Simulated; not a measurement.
## Nudged elastic band run: BClFH3O

Input file:

```yaml
crystal:
  periodic: [false, false, false]
  atoms:
    - { symbol: B, position_ang: [0.055498, 0.028547, 0.234036] }
    - { symbol: H, position_ang: [0.401304, 0.807209, 1.087033] }
    - { symbol: Cl, position_ang: [1.196836, -0.119168, -1.199867] }
    - { symbol: F, position_ang: [-1.261737, 0.012566, -0.103381] }
    - { symbol: O, position_ang: [0.230476, -1.50296, 0.928873] }
    - { symbol: H, position_ang: [0.777879, -1.987134, 0.285872] }
    - { symbol: H, position_ang: [-0.655156, -1.900061, 0.898234] }
basis:
  gaussian: { orbitals: def2-SVP }
hamiltonian:
  xc: pbe0
  dispersion: d4
neb:
  order_check: false
  images: 7
  f_tol: 0.05
  max_iterations: 60
  final_atoms:
    - { symbol: B, position_ang: [0.14221264, -0.70725072, -0.60991964] }
    - { symbol: H, position_ang: [-0.16703119, 0.45805128, 2.23843411] }
    - { symbol: Cl, position_ang: [1.36335793, 0.40628991, -1.19119996] }
    - { symbol: F, position_ang: [-1.13576248, -0.36543694, -0.71186803] }
    - { symbol: O, position_ang: [0.50943407, -1.88330195, -0.0808068] }
    - { symbol: H, position_ang: [-0.24444977, -2.41135809, 0.20669438] }
    - { symbol: H, position_ang: [0.2773388, -0.15799449, 2.27946594] }
  initial_path:
    images:
      - { positions_ang: [[0.055498, 0.028547, 0.234036], [0.401304, 0.807209, 1.087033], [1.196836, -0.119168, -1.199867], [-1.261737, 0.012566, -0.103381], [0.230476, -1.50296, 0.928873], [0.777879, -1.987134, 0.285872], [-0.655156, -1.900061, 0.898234]] }
      - { positions_ang: [[0.01554304, 0.01343022, 0.1721533], [0.31691764, 0.61815759, 1.19403917], [1.24406511, -0.06827595, -1.18005509], [-1.27275651, -0.03696108, -0.21203246], [0.29333683, -1.51155875, 0.83339208], [0.55352642, -2.05984239, 0.2682561], [-0.40553253, -1.61595064, 1.05504689]] }
      - { positions_ang: [[-0.02441193, -0.00168656, 0.11027061], [0.23253129, 0.42910618, 1.30104534], [1.29129422, -0.01738389, -1.16024318], [-1.28377603, -0.08648816, -0.32068392], [0.35619767, -1.5201575, 0.73791117], [0.32917385, -2.13255078, 0.25064019], [-0.15590907, -1.33184028, 1.21185979]] }
      - { positions_ang: [[-0.06436689, -0.01680335, 0.04838791], [0.14814493, 0.24005477, 1.40805152], [1.33852333, 0.03350816, -1.14043127], [-1.29479554, -0.13601525, -0.42933538], [0.4190585, -1.52875625, 0.64243025], [0.10482127, -2.20525918, 0.23302429], [0.0937144, -1.04772992, 1.36867268]] }
      - { positions_ang: [[-0.10432185, -0.03192013, -0.01349478], [0.06375858, 0.05100336, 1.51505769], [1.38575244, 0.08440022, -1.12061936], [-1.30581505, -0.18554233, -0.53798683], [0.48191934, -1.537355, 0.54694933], [-0.11953131, -2.27796757, 0.21540838], [0.34333786, -0.76361956, 1.52548557]] }
      - { positions_ang: [[-0.04268823, -0.20075278, -0.162601], [0.00606113, 0.15276534, 1.6959018], [1.38015381, 0.16487264, -1.13826451], [-1.26330191, -0.23051598, -0.58145713], [0.48879802, -1.62384174, 0.3900103], [-0.15076093, -2.3113152, 0.21322988], [0.3268381, -0.61221329, 1.71398066]] }
      - { positions_ang: [[0.0189454, -0.36958542, -0.31170721], [-0.05163631, 0.25452732, 1.8767459], [1.37455518, 0.24534506, -1.15590966], [-1.22078877, -0.27548963, -0.62492743], [0.4956767, -1.71032847, 0.23307127], [-0.18199054, -2.34466283, 0.21105138], [0.31033833, -0.46080702, 1.90247575]] }
      - { positions_ang: [[0.08057902, -0.53841807, -0.46081343], [-0.10933375, 0.3562893, 2.05759001], [1.36895656, 0.32581748, -1.17355481], [-1.17827562, -0.32046329, -0.66839773], [0.50255539, -1.79681521, 0.07613223], [-0.21322016, -2.37801046, 0.20887288], [0.29383857, -0.30940076, 2.09097085]] }
      - { positions_ang: [[0.14221264, -0.70725072, -0.60991964], [-0.16703119, 0.45805128, 2.23843411], [1.36335793, 0.40628991, -1.19119996], [-1.13576248, -0.36543694, -0.71186803], [0.50943407, -1.88330195, -0.0808068], [-0.24444977, -2.41135809, 0.20669438], [0.2773388, -0.15799449, 2.27946594]] }
```

Command:

```bash
$ dft run input.yaml --threads 1 --pin off --max-ram 2048MiB --backend cpu --events-out ev --progress --plain --runs-dir out
```

Output, in part (warnings, iteration lines, the closing report on the highest movable image, with atoms numbered from 0):

```
NEB end point (image 0): max|allowed force component| = 1.605e-2 eV/Å (the criterion of neb.relax_end_points is 1.000e-2)
NEB end point (image 8): max|allowed force component| = 1.035e-2 eV/Å (the criterion of neb.relax_end_points is 1.000e-2)
NEB iter   1: max|band force component| = 2.479e1 eV/Å  barrier→ = 5.1319 eV  barrier← = 5.7862 eV  Δτ_max = 0.2000 Å  (231 SCF iters)
NEB iter   2: max|band force component| = 3.061e0 eV/Å  barrier→ = 1.6341 eV  barrier← = 2.2884 eV  Δτ_max = 0.1995 Å  (232 SCF iters)
NEB iter   3: max|band force component| = 9.793e0 eV/Å  barrier→ = 1.3042 eV  barrier← = 1.9585 eV  Δτ_max = 0.0989 Å  (207 SCF iters)
NEB iter   4: max|band force component| = 1.782e0 eV/Å  barrier→ = 1.1785 eV  barrier← = 1.8328 eV  Δτ_max = 0.2000 Å  (204 SCF iters)
NEB iter   5: max|band force component| = 1.146e0 eV/Å  barrier→ = 0.8561 eV  barrier← = 1.5103 eV  Δτ_max = 0.0735 Å  (199 SCF iters)
NEB iter   6: max|band force component| = 5.090e-1 eV/Å  barrier→ = 0.8657 eV  barrier← = 1.5200 eV  Δτ_max = 0.0511 Å  (204 SCF iters)
NEB iter   7: max|band force component| = 1.789e0 eV/Å  barrier→ = 0.8578 eV  barrier← = 1.5121 eV  CI = image 5  Δτ_max = 0.2000 Å  (201 SCF iters)
NEB iter   8: max|band force component| = 2.303e0 eV/Å  barrier→ = 1.2850 eV  barrier← = 1.9393 eV  CI = image 5  Δτ_max = 0.0977 Å  (204 SCF iters)
NEB iter   9: max|band force component| = 1.531e0 eV/Å  barrier→ = 1.1978 eV  barrier← = 1.8521 eV  CI = image 5  Δτ_max = 0.1110 Å  (198 SCF iters)
NEB iter  10: max|band force component| = 3.337e-1 eV/Å  barrier→ = 1.1410 eV  barrier← = 1.7953 eV  CI = image 5  Δτ_max = 0.0405 Å  (201 SCF iters)
NEB iter  11: max|band force component| = 1.570e-1 eV/Å  barrier→ = 1.1353 eV  barrier← = 1.7896 eV  CI = image 5  Δτ_max = 0.0129 Å  (203 SCF iters)
NEB iter  12: max|band force component| = 8.230e-2 eV/Å  barrier→ = 1.1326 eV  barrier← = 1.7868 eV  CI = image 5  Δτ_max = 0.0164 Å  (174 SCF iters)
NEB iter  13: max|band force component| = 6.828e-2 eV/Å  barrier→ = 1.1315 eV  barrier← = 1.7858 eV  CI = image 5  Δτ_max = 0.0081 Å  (177 SCF iters)
NEB iter  14: max|band force component| = 2.678e-2 eV/Å  barrier→ = 1.1312 eV  barrier← = 1.7855 eV  CI = image 5  Δτ_max = 0.0000 Å  (332 SCF iters)
Total energy: -17995.58939897 eV, -661.3257125637 hartree
Atom 0 at     0.075975    -0.305926     0.007600 Å, force    -0.018221    -0.003016    -0.012065 eV/Å
Atom 1 at     0.098334     0.214363     1.282983 Å, force     0.000411     0.004590     0.005058 eV/Å
Atom 2 at     1.341364     0.510024    -0.945399 Å, force     0.001076     0.003167    -0.000864 eV/Å
Atom 3 at    -1.190360    -0.269137    -0.447632 Å, force     0.010533     0.000578     0.001677 eV/Å
Atom 4 at     0.460491    -1.711043     0.485235 Å, force     0.013771    -0.015266    -0.004172 eV/Å
Atom 5 at    -0.316552    -2.284209     0.408136 Å, force    -0.007786     0.003503    -0.001834 eV/Å
Atom 6 at     0.275849    -0.815074     1.339877 Å, force     0.000217     0.006443     0.012200 eV/Å
Dipole moment:    -0.222014    -0.414086     0.453050 e Å
```

The run converged. Neighbouring images differ by up to 1.3 eV, so the band resolves the path poorly. A vibrational analysis at the climbing image gives one clearly imaginary mode, 1381i cm⁻¹: a first-order saddle point. The orbitals stay closed-shell, which can raise the energy where a bond breaks towards radicals; this wasn't checked here.

Final band (atoms are numbered from 1 in the order of the input):

```csv
image,path coordinate (Å),energy (kJ/mol),B1–H2 (Å),O5–H7 (Å),H2–H7 (Å)
0,0.00,0.0,1.21,0.97,2.91
1,0.59,2.4,1.21,0.97,2.71
2,1.18,6.8,1.21,0.97,2.47
3,1.77,9.9,1.21,0.97,2.28
4,2.36,29.5,1.23,0.98,1.72
5,2.95,109.1,1.38,1.25,1.05
6,3.61,-15.4,1.93,1.91,0.77
7,4.27,-58.3,2.53,2.50,0.76
8,4.93,-63.1,3.09,2.93,0.76
```

The run took 4.3 min on 1 thread of Arm Neoverse V1, on a shared host, peak memory 0.15 GiB.
